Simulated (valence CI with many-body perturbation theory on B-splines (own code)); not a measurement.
**Level structure of Hs XLV**

Method: valence CI with perturbative core correlation (CI+MBPT): four valence electrons over a frozen Dirac-Fock core [Kr] 4d10 4f14, a basis of 9 s, 9 p, 8 d, 6 f, 3 g, 1 h functions for each j, with the one-electron correlation potential Σ1, the two-electron term Σ2, the three-electron term Σ3, Breit, model QED; selected CI, second order for the rest, scaled by the run's own slope (own B-spline code, finite nucleus).

The last digits are not significant, and no measured levels were compared; by estimate large intervals hold to a few tenths of a per cent, small ones and those within an open d or f shell to about a per cent. The list stops below the first excitations out of the core. The start configuration was taken from a lighter ion of the sequence.

Levels 1 to 5 of 5, with energies above the lowest level, (5s^2 5p1/2^2) J=0. "Leading %" is the weight of the configuration and term that name the level; weights of strongly mixed levels are sums over their largest components and can fall short, so below about 35 % the name and the second component can differ from the true leading terms, or belong to a minority configuration. In the jj column 3d3/2^4 stands for four electrons in 3d with j = 3/2. Lifetimes count E1, E2, E3, M1 and M2 decay at the calculated energies, and are blank where another channel may lead or the interval is too uncertain; long ones can be off by a factor of two.

```
No.  Configuration  Term  J  E (cm⁻¹)  Leading %  Second component  Lifetime                Leading jj
  1        5s2.5p2    3P  0         0         68   32 % 5s2.5p2 1S                5s^2 5p1/2^2 (100 %)
  2        5s2.5p2    3P  1   1668000        100                     20.2 ns  5s^2 5p1/2 5p3/2 (100 %)
  3        5s2.5p2    1D  2   1694900         65   34 % 5s2.5p2 3P   67.1 ns  5s^2 5p1/2 5p3/2 (100 %)
  4         5s.5p3   3P°  2   2497500         48   25 % 5s.5p3 5S°   23.0 ps   5s 5p1/2^2 5p3/2 (99 %)
  5         5s.5p3   3D°  1   2587800         31   30 % 5s.5p3 1P°    511 fs   5s 5p1/2^2 5p3/2 (97 %)
```

The ionisation energy to 5s2.5p 2P°_1/2 of the next ion comes out as 1965.7 eV. All 5 levels together are meant to be complete up to 2751400 cm⁻¹.

Cost: the calculation behind this needed 78 s (wall time) on one thread of Arm Neoverse V2. The host was shared, so the time is rough.
